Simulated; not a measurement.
Program: an electronic-structure code. Geometries: PBE0-D4/def2-TZVP. ΔE: electronic, gas phase. CCSD(T)/CBS adds triple-zeta CCSD(T) − MP2 to the extrapolated MP2 energy (def2 sets, frozen cores). DFT in def2-TZVPP. One conformer a species, not always the lowest.

Reaction (redistribution): `C[SiH](S)CO` + `C[SiH2]C(F)F` → `C[SiH](F)CO` + `C[SiH2]C(F)S`

```json
{"level": "ωB97M-V", "ΔE (eV)": "-0.97"}
{"level": "r2SCAN", "ΔE (eV)": "-0.95"}
{"level": "MP2/def2-TZVPP", "ΔE (eV)": "-1.05"}
{"level": "SCS-MP2/def2-TZVPP", "ΔE (eV)": "-1.05"}
```

Task: What does CCSD(T)/CBS give? (Estimate.)

Result: Computed: -1.04 eV. The listed levels differ from it by 0.07, 0.09, -0.01, -0.01 eV.

Largest T1 diagnostic among the species: 0.012.

CCSD(T)/CBS has its own doubt, a few kJ/mol and more with outer-core shells, so smaller differences from it don't rank the levels.

Wall-clock time of a run on species here: PBE0-D4/def2-TZVP vibrational analysis, 3.7 min. It ran on 4 threads (processor not recorded). Development build of the program.
